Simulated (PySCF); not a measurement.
Here is a job for PySCF.
```python
from pyscf import gto, scf, dft, solvent

mol = gto.Mole()
mol.atom = '''
    Si    0.634732    0.683364   -0.539800
    Cl    2.602718    1.026189   -0.199011
    C     0.079101   -0.853986    0.409740
    Si   -1.768087   -1.307785    0.209357
    N    -2.882724   -0.068771    0.642494
    H    -0.079473    1.878561   -0.085334
    H     0.468453    0.517613   -1.982471
    H     0.683204   -1.705877    0.095294
    H     0.295120   -0.715464    1.471046
    H    -2.074534   -2.427032    1.102464
    H    -2.043375   -1.598326   -1.197159
    H    -2.948542    0.217262    1.605740
    H    -2.975617    0.735251    0.043901
'''
mol.basis = '6-31g'
mol.charge = 0
mol.spin = 0
mol.verbose = 4
mol.build()

mf = dft.RKS(mol)
mf.xc = 'm062x'
mf = mf.ddCOSMO()
mf.with_solvent.eps = 7.4257
mf.kernel()
```

Question: What does this run give for the HOMO-LUMO gap, nuclear repulsion energy, total energy, Mulliken (on the basis functions themselves) charges in atom order, dipole moment, HOMO energy?

Answer: 
```
Quantity                                                                                                                                                                                       Result
------------------------------------------------------------------  ---------------------------------------------------------------------------------------------------------------------------------
HOMO-LUMO gap                                                                                                                                                                                 9.27 eV
nuclear repulsion energy                                                                                                                                                                  344.8017 Eh
total energy                                                                                                                                                                            -1136.6389 Eh
Mulliken (on the basis functions themselves) charges in atom order  Si1 0.70, Cl2 -0.36, C3 -0.93, Si4 0.88, N5 -1.02, H6 -0.09, H7 -0.09, H8 0.22, H9 0.22, H10 -0.12, H11 -0.12, H12 0.34, H13 0.34
dipole moment                                                                                                                                                                                  2.21 D
HOMO energy                                                                                                                                                                                  -8.30 eV
```
